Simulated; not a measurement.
CH7FOSi2 can be A, `C[SiH2]O[SiH2]F`, or B, `O[SiH2]C[SiH2]F`.

Gas-phase electronic energies from the program, PBE0-D4/def2-TZVP geometries. CCSD(T)/CBS is the MP2 limit (def2-TZVPP, def2-QZVPP) plus CCSD(T) − MP2 in def2-TZVPP, frozen cores. Functionals use def2-TZVPP. B3LYP here is the variant with VWN-RPA as its local correlation; programs differ in this. Each species was taken in one conformer, which may not be the lowest.

A:

```xyz
12

C    -0.9175   -1.6621    0.3754
Si   -0.1977   -0.1373    1.1520
O    -0.0054    1.0450    0.0203
Si    0.8735    1.5958   -1.2161
F     0.9654    0.4723   -2.3476
H    -1.8921   -1.4501   -0.0701
H    -0.2597   -2.0465   -0.4077
H    -1.0492   -2.4461    1.1262
H     1.1277   -0.4349    1.7611
H    -1.0981    0.4098    2.1979
H     0.1930    2.7675   -1.8033
H     2.2601    1.8868   -0.7880
```

B:

```xyz
12

O     1.494    0.349    2.235
Si    0.374    0.712    1.079
C     0.161   -0.673   -0.159
Si   -0.776   -0.243   -1.699
F    -2.192    0.397   -1.298
H     1.242   -0.264    2.925
H    -0.944    1.007    1.703
H     0.900    1.916    0.392
H     1.162   -0.998   -0.474
H    -0.319   -1.530    0.326
H    -0.042    0.767   -2.501
H    -1.060   -1.440   -2.528
```

(1) Which isomer does CCSD(T)/CBS put lower? Give the gap. (An estimate is asked.)

(2) Give E(B) − E(A) in kJ/mol with MP2/def2-TZVPP, B2PLYP, r2SCAN-D4, CCSD(T)/def2-TZVPP, PBE0-D4, B3LYP, PBE-D4. (Best estimate.)

Largest T1 diagnostic: 0.011.

Results:

(1) The calculation gave: A, by 122.4 kJ/mol.

(2) The program gave: MP2/def2-TZVPP 123.2, B2PLYP 127.4, r2SCAN-D4 121.3, CCSD(T)/def2-TZVPP 122.7, PBE0-D4 114.3, B3LYP 127.3, PBE-D4 109.3. None reverses the order clearly.

From PBE to PBE0 (25 % exact exchange), in def2-TZVPP and without D4, E(B) − E(A) moves by +4.8 kJ/mol. In def2-TZVPP, CCSD(T) changes the Hartree–Fock value by −21.1 kJ/mol (the triples alone add −3.0 kJ/mol) and MP2 changes it by −20.7 kJ/mol.

Wall times of runs on species here (12 atoms): PBE-D4/def2-TZVPP single point (2 runs), 2.8 to 4.6 s each; PBE0-D4/def2-TZVPP single point (2 runs), 3.5 to 6 s each; r2SCAN-D4/def2-TZVPP single point (2 runs), 5.5 to 9.5 s each; PBE0-D4/def2-TZVP relaxation (2 runs), 56 s to 4 min each; PBE0-D4/def2-TZVP vibrational analysis, 4.7 min; CCSD(T)/def2-TZVPP single point (2 runs), 3.4 to 6.1 min each. They ran on 4 threads of Arm Neoverse N1 or Arm Neoverse V1. The hosts were shared, so the times are rough. The program was a development build.
